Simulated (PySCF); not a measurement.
Predicted microwave data (PBE0/pcSseg-1 in PySCF (dipole) on a GFN2-xTB geometry, gas phase) for one isomer of C5H14OSi2:

| Item | Value |
| --- | --- |
| Rotational constants | A = 1297, B = 1170, C = 778.0 MHz |
| Dipole components | \|μa\| = 0.20 D, \|μb\| = 0.20 D, \|μc\| = 0.79 D |
| Inertial defect | -172.11 u·Å² |
| κ | 0.51 |

Question: Which candidate fits, each taken in the one conformer that was computed?
A. `[CH3:1][CH2:2][O:3][Si@H:4]([CH3:5])/[CH:6]=[CH:7]\[SiH3:8]` with C1–C2–O3–Si4 -167°, C2–O3–Si4–C5 176°, O3–Si4–C6–C7 37°
B. `[CH3:1][SiH2:2][CH2:3][CH2:4][C:5](=[O:6])[CH2:7][SiH3:8]` with C1–Si2–C3–C4 -145°, Si2–C3–C4–C5 -46°, C3–C4–C5–O6 22°, C4–C5–C7–Si8 172°
C. `[CH2:1]=[CH:2][CH2:3][Si:4]([CH3:5])([CH3:6])[O:7][SiH3:8]` with C1–C2–C3–Si4 -107°, C2–C3–Si4–C5 -75°, C3–Si4–O7–Si8 -18°
D. `[CH3:1]/[CH:2]=[CH:3]/[CH2:4][SiH2:5][O:6][CH2:7][SiH3:8]` with C2–C3–C4–Si5 -107°, C3–C4–Si5–O6 -176°, C4–Si5–O6–C7 180°, Si5–O6–C7–Si8 -153°
E. `[CH3:1][CH2:2]/[C:3](=[CH:4]/[SiH3:5])[Si@H:6]([CH3:7])[OH:8]` with C1–C2–C3–C4 103°, C2–C3–Si6–C7 -119°, C3–Si6–O8–H 60°

Answer: A. It is CCO[Si@H](C)/C=C\[SiH3], an asymmetric top, point group C1. The candidates at the same level (rigid rotor, commonest isotopes):

```tsv
SMILES	A (MHz)	B (MHz)	C (MHz)	μa (D)	μb (D)	μc (D)	Δ (u·Å²)	point group	rotor
CC/C(=C/[SiH3])[Si@H](C)O	1365	1099	779.1	0.40	0.92	0.70	-181.48	C1	asymmetric top
C=CC[Si](C)(C)O[SiH3]	1414	1156	829.1	0.52	0.41	0.08	-185.12	C1	asymmetric top
C[SiH2]CCC(=O)C[SiH3]	3567	601.8	534.8	1.01	3.10	0.28	-36.53	C1	near-prolate asymmetric top
CCO[Si@H](C)/C=C\[SiH3]	1297	1170	778.0	0.20	0.20	0.79	-172.11	C1	asymmetric top
C/C=C/C[SiH2]OC[SiH3]	6243	387.9	376.9	0.14	0.72	0.05	-42.87	C1	near-prolate asymmetric top
```

`CC/C(=C/[SiH3])[Si@H](C)O` has B 6 % too low; `C/C=C/C[SiH2]OC[SiH3]` has A 381 % too high; `C[SiH2]CCC(=O)C[SiH3]` has A 175 % too high; `C=CC[Si](C)(C)O[SiH3]` has A 9 % too high. No structure here is proved a minimum.

Cost: 5 timed runs behind this (PBE0/pcSseg-1 NMR shielding; inputs of 22 atoms) took 82 s to 1.8 min of wall time each (median 84 s), on one thread of Arm Neoverse N1 or Intel Xeon at 2.5 GHz. The hosts were shared with other jobs, which can slow a run.
